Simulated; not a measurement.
System: sum formula GeH4Te4, charge 0, multiplicity 1. 
Coordinates optimised at B3LYP-D3(BJ)/def2-TZVP:
SMILES: [TeH][Ge]([TeH])([TeH])[TeH]
```xyz
9

Te     0.2770     2.0565    -1.6251
Ge    -0.0251     0.0315    -0.0413
Te    -1.7917     0.4375     1.8049
Te    -0.6988    -2.1775    -1.2153
Te     2.2576    -0.3728     1.1082
H     -1.2615     1.8766    -2.2341
H     -1.2523     1.9891     2.0724
H     -2.0144    -1.4571    -1.9383
H      3.0408    -0.4881    -0.3572
```

Property: atomisation energy (electronic, to ground-state atoms), in eV. Cores are frozen in the correlated levels unless marked. UHF or UKS for open shells. Spin-orbit coupling is left out. The frozen core is the preceding noble-gas configuration, with the filled d and f shells of earlier blocks. In def2 rows, elements after Kr have scalar-relativistic effective core potentials. STO-3G rows are all-electron and non-relativistic. The coupled-cluster limit lacks core correlation, which all-electron functionals hold. Basis-set limits of correlation are two-point, X^-3; Hartree-Fock from the larger set.

| level | program | atomisation energy (eV) |
|---|---|---|
| HF/STO-3G | unnamed code | 20.74 |
| PBE0/def2-TZVPD | unnamed code | 20.56 |

### Question
What does CCSD(T)/CBS(def2-TZVPPD,def2-QZVPPD) give?

### Answer
20.78 eV, so PBE0/def2-TZVPD differs from it by -0.22 eV.
